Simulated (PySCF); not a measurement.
SMILES c1ccc(cc1)-c1nc2ccccc2o1 (GFN2-xTB optimised geometry):

```
24

C     -2.011     4.001     0.000
C     -0.624     4.001     0.000
C      0.071     2.808     0.000
C     -0.626     1.599     0.000
C      0.111     0.353     0.000
N      1.402     0.239     0.000
C      1.648    -1.110     0.000
C      2.833    -1.835     0.000
C      2.730    -3.211     0.000
C      1.494    -3.858     0.000
C      0.303    -3.155     0.000
C      0.404    -1.777     0.000
O     -0.566    -0.830     0.000
C     -2.020     1.602     0.000
C     -2.705     2.802     0.000
H     -2.550     4.936     0.000
H     -0.085     4.937     0.000
H      1.149     2.782     0.000
H      3.785    -1.331     0.000
H      3.629    -3.809     0.000
H      1.466    -4.937     0.000
H     -0.655    -3.649     0.000
H     -2.554     0.664     0.000
H     -3.785     2.803     0.000
```

Calculation: PBE0/def2-SVP run with PySCF.

**Question.** What are the frontier orbital energies and the dipole moment?

**Answer.** HOMO-2 -7.60 eV, HOMO-1 -7.21 eV, HOMO -6.47 eV, LUMO -1.56 eV, LUMO+1 -0.29 eV; dipole moment 1.10 D.

On the same geometry PySCF with PBE/def2-SVP gives HOMO-2 -6.54 eV, HOMO-1 -6.15 eV, HOMO -5.57 eV, LUMO -2.29 eV, LUMO+1 -1.20 eV; dipole moment 1.08 D.

Meta-Löwdin charges at PBE0/def2-SVP: C1 -0.10, C2 -0.10, C3 -0.09, C4 -0.02, C5 0.30, N6 -0.30, C7 0.06, C8 -0.12, C9 -0.11, C10 -0.11, C11 -0.14, C12 0.16, O13 -0.27, C14 -0.10, C15 -0.10, H16 0.11, H17 0.11, H18 0.13, H19 0.12, H20 0.11, H21 0.11, H22 0.12, H23 0.12, H24 0.11.
